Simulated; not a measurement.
Reaction (ligand exchange at a Ga–O bond): `CC(F)[O][GaH][NH2]` + `O[SiH2]O` → `[NH2][GaH][O][SiH2]O` + `CC(O)F`

Isolated molecules relaxed with PBE0-D4/def2-TZVP; ΔE leaves out vibrations. CCSD(T)/CBS adds triple-zeta CCSD(T) − MP2 to the extrapolated MP2 energy (def2 sets, frozen cores). DFT in def2-TZVPP. B3LYP here is the variant with VWN-RPA as its local correlation; programs differ in this. For Ga outer-core shells are correlated without core-valence functions, which leaves a few kJ/mol of doubt a bond. Scalar relativity is left out up to krypton. Each species was taken in one conformer, which may not be the lowest.

```tsv
level	ΔE (kJ/mol)	difference from CCSD(T)/CBS
B3LYP-D4	-19.0	-0.8
PBE	-15.8	2.4
PBE0	-17.9	0.3
B3LYP	-17.1	1.1
MP2/def2-TZVPP	-18.0	0.2
SCS-MP2/def2-TZVPP	-18.7	-0.5
CCSD/def2-TZVPP	-18.8	-0.6
CCSD(T)/def2-TZVPP	-18.4	-0.2
HF/def2-QZVPP	-21.6	-3.4
HF/CBS(def2)	-21.6	-3.4
CCSD(T)/CBS	-18.2	0
```

Largest T1 diagnostic among the species: 0.014.

CCSD(T)/CBS has its own doubt, a few kJ/mol and more with outer-core shells, so smaller differences from it don't rank the levels.

Wall-clock times of runs on species here: PBE0-D4/def2-TZVP vibrational analysis (3 runs), 27 s to 3.9 min each. They ran on 2 to 4 threads of various AMD EPYC, Arm Neoverse and Intel Xeon processors, plus one NVIDIA H100 GPU for one of the runs. Shared hosts and GPUs; development build.
